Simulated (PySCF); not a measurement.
C6H15B, singlet, geometry from GFN2-xTB. Base run: DF-HF/pcseg-1 run with PySCF.

The PySCF input:
```python
from pyscf import gto, scf

mol = gto.M(
    atom='''
B     0.109600    0.054480    0.167649
C     1.349719    0.267344   -0.788501
C     1.182057   -0.089744   -2.266393
H     2.214754   -0.275341   -0.394563
H     1.632943    1.324184   -0.719343
H     0.379117    0.489177   -2.715729
H     0.945406   -1.145521   -2.378715
H     2.096808    0.112688   -2.821453
C    -1.355042   -0.205695   -0.378955
C    -2.043023    1.139150   -0.670997
H    -1.971869   -0.741091    0.346417
H    -1.363312   -0.791903   -1.299432
H    -1.490296    1.698357   -1.422224
H    -2.094965    1.744766    0.231117
H    -3.055621    0.980659   -1.036904
C     0.341278    0.140640    1.736088
C     0.495445   -1.272201    2.323579
H    -0.502159    0.617165    2.241404
H     1.235332    0.711156    1.997752
H     1.352923   -1.776097    1.883051
H    -0.390019   -1.870002    2.120280
H     0.640357   -1.227561    3.401171
''',
    basis='pcseg-1',
    charge=0,
    spin=0,
    verbose=4,
)

mf = scf.RHF(mol)
mf = mf.density_fit(auxbasis='def2-universal-jkfit')
mf.kernel()
```

The base run was repeated with changes; each row names its change, and settings that it needs were set with it.

```tsv
change	ΔE vs base (kcal/mol)	<S^2>	SCF cycles	dipole (D)
base	0.000	0.000	10	0.09
charge = 1; multiplicity = 4; reference = restricted open-shell	342.6	3.750	14	-
charge = -1; multiplicity = 2; reference = restricted open-shell	54.04	0.750	11	-
charge = 1; multiplicity = 4	338.3	3.764	18	-
charge = 0; multiplicity = 3; reference = restricted open-shell	138.2	2.000	14	2.97
charge = -1; multiplicity = 2	51.95	0.762	13	-
charge = 2; multiplicity = 1	617.8	0.000	23	-
charge = 0; multiplicity = 5	326.9	6.014	45	2.11
reference = unrestricted	0.000	0.000	11	0.09
charge = 1; multiplicity = 2	223.1	0.762	20	-
charge = 0; multiplicity = 3	135.0	2.013	19	2.99
```

Open shells are given as the SCF converged; they aren't shown to be the lowest states, and a large step between rows can be another state.

All states are at the same geometry, so the differences are vertical. Another spin state of an ion may lie lower. Anions depend strongly on diffuse functions, and one that lies above the neutral species isn't bound at this level. A row whose <S^2> is well above S(S+1) is a mixture of spin states.
